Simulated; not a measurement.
`BB(C)BCl` + `CO[SiH2][SiH3]` → `[SiH3][SiH2]OBCl` + `BB(C)C`  (redistribution)

Calculated with an electronic-structure code (gas phase, PBE0-D4/def2-TZVP geometries, no zero-point term in ΔE). CCSD(T)/CBS adds triple-zeta CCSD(T) − MP2 to the extrapolated MP2 energy (def2 sets, frozen cores). DFT in def2-TZVPP. B3LYP here is the variant with VWN-RPA as its local correlation; programs differ in this. One conformer a species, not always the lowest.

```
             level  ΔE (eV)  difference from CCSD(T)/CBS
            PBE-D4    -2.34                         0.16
         r2SCAN-D4    -2.46                         0.04
           PBE0-D4    -2.42                         0.08
          B3LYP-D4    -2.44                         0.06
           ωB97X-V    -2.43                         0.07
           ωB97M-V    -2.52                        -0.02
            B2PLYP    -2.49                         0.01
             B3LYP    -2.43                         0.07
     HF/def2-TZVPP    -2.52                        -0.02
    MP2/def2-TZVPP    -2.59                        -0.09
SCS-MP2/def2-TZVPP    -2.53                        -0.03
   CCSD/def2-TZVPP    -2.50                         0.00
CCSD(T)/def2-TZVPP    -2.49                         0.01
SCS-MP2/def2-QZVPP    -2.54                        -0.04
     MP2/CBS(def2)    -2.60                        -0.10
    CCSD/CBS(def2)    -2.51                        -0.01
       CCSD(T)/CBS    -2.50                            0
```

Largest T1 diagnostic among the species: 0.014.

From PBE to PBE0 (25 % exact exchange), in def2-TZVPP and without D4, ΔE moves by −0.08 eV.

CCSD(T)/CBS has its own doubt, a few kJ/mol and more with outer-core shells, so smaller differences from it don't rank the levels.

Wall-clock times of runs on species here (11 to 12 atoms): PBE-D4/def2-TZVPP single point (4 runs), 2.3 to 3 s each; B3LYP-D4/def2-TZVPP single point (4 runs), 4.5 to 6 s each; wB97X-V/def2-TZVPP single point (4 runs), 7.5 to 9 s each; wB97M-V/def2-TZVPP single point (4 runs), 10 to 13 s each; PBE0-D4/def2-TZVP relaxation (4 runs), 22 to 43 s each; PBE0-D4/def2-TZVP vibrational analysis (3 runs), 2.4 to 2.9 min each. They ran on 2 to 4 threads of Arm Neoverse V2 or Intel Xeon 6975P-C (where recorded). Some hosts were shared with other jobs. The program was a development build.
